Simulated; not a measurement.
The numbers below are computed, except where a source is named.
All-electron atom: Cl2+ in [Ne] 3s2 3p2.75 4s0.25 (fractional occupations, a model configuration).

Level of theory: scalar-relativistic Kohn-Sham, PBE, spin-unpolarised, spherical densities, finite nucleus; Fermi nuclear charge, rms radius 3.3654 fm (a radial shooting solver on a logarithmic mesh with Libxc functionals).

Energy parts (eV):
| part | energy |
|---|---|
| total | -12512.058 |
| kinetic | 12570.189 |
| electron-nucleus | -29423.833 |
| Hartree | 5081.879 |
| exchange-correlation | -740.294 |

Orbitals (lengths in bohr, moments of r in powers of bohr; <r^-3> diverges for s and p1/2):
orbital	occ.	eigenvalue (eV)	<r^2>	<r^-3>	<1/r>
1s	2	-2782.175	0.01113	-	16.68
2s	2	-282.6239	0.2338	-	3.312
2p	6	-221.6612	0.2054	102.7	3.210
3s	2	-46.3715	2.357	-	0.9652
3p	2.75	-33.0342	2.934	10.13	0.8540
3d	0	-15.0671	5.506	0.5317	0.5956
4s	0.25	-13.2908	15.60	-	0.3589
4p	0	-10.2657	20.99	1.686	0.3097

The highest occupied level is 4s at -13.291 eV. The configuration is held as typed, so some empty levels lie below it. The electron density at the nucleus is 3611 e/bohr^3 (large components only). The density falls to 0.001 e/bohr^3 at r = 3.53 bohr. Summed over all electrons, <r^2> = 18.40 bohr^2, which gives a Langevin (diamagnetic) susceptibility term of -14.6 x 10^-6 cm^3/mol.

Timing: the calculation behind this took 0.1 s of wall time on one thread (processor not recorded).
